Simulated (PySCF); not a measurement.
Here is a job for PySCF.
```python
from pyscf import gto, scf, dft

mol = gto.Mole()
mol.atom = '''
    C    -0.16231362    1.22625840    0.72673527
    N     0.03610006    0.16948717   -0.15000072
    C     1.23425230   -0.61154866    0.01362483
    C    -1.11947913   -0.59707866   -0.53648831
    H    -1.07478574    1.77860722    0.60083658
    H     0.71781171    1.76758689    1.01980173
    H     1.14809584   -1.34547752    0.82761798
    H     2.07058756    0.04919283    0.23202085
    H     1.44166318   -1.15036376   -0.91287532
    H    -1.95821345    0.07396065   -0.70958888
    H    -0.90103554   -1.13596157   -1.46040991
    H    -1.41158135   -1.32974142    0.22937127
'''
mol.basis = '6-31g'
mol.spin = 1
mol.verbose = 4
mol.build()

mf = dft.UKS(mol)
mf.xc = 'pw91,pw91'
mf.kernel()
mf.analyze()
```

Question: Predict the number of basis functions from PW91/6-31G (PySCF).

Answer: 52

Question: What is the computed total energy (PW91/6-31G)?

Answer: -173.6833 Eh

Question: What dipole moment does PW91/6-31G give?

Answer: 1.19 D

Question: Predict the <S^2> from PW91/6-31G.

Answer: 0.752

These values belong to the state on which the SCF converged, which isn't shown to be the lowest.
